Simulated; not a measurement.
The thorium ion Th88+, configuration [He].

Calculated with a radial shooting solver on a logarithmic mesh with Libxc functionals: Dirac Kohn-Sham, BLYP, spin-unpolarised, spherical densities, finite nucleus; Fermi nuclear charge, rms radius 5.7848 fm.

Energy parts (eV):
| part | energy |
|---|---|
| total | -249156.20 |
| kinetic | 328088.24 |
| electron-nucleus | -579074.74 |
| Hartree | 3718.50 |
| exchange-correlation | -1888.20 |

Orbitals (lengths in bohr, moments of r in powers of bohr):
orbital  occ.  eigenvalue (eV)      <r^4>      <r^2>  <1/r>
1s1/2       2        -122966.9  2.145e-07  0.0002756  118.3

The highest occupied level is 1s1/2 at -122967 eV. The density falls to 0.001 e/bohr^3 at r = 0.11 bohr.

Run time: the calculation behind this took 0.02 s of wall time on one thread (processor not recorded).
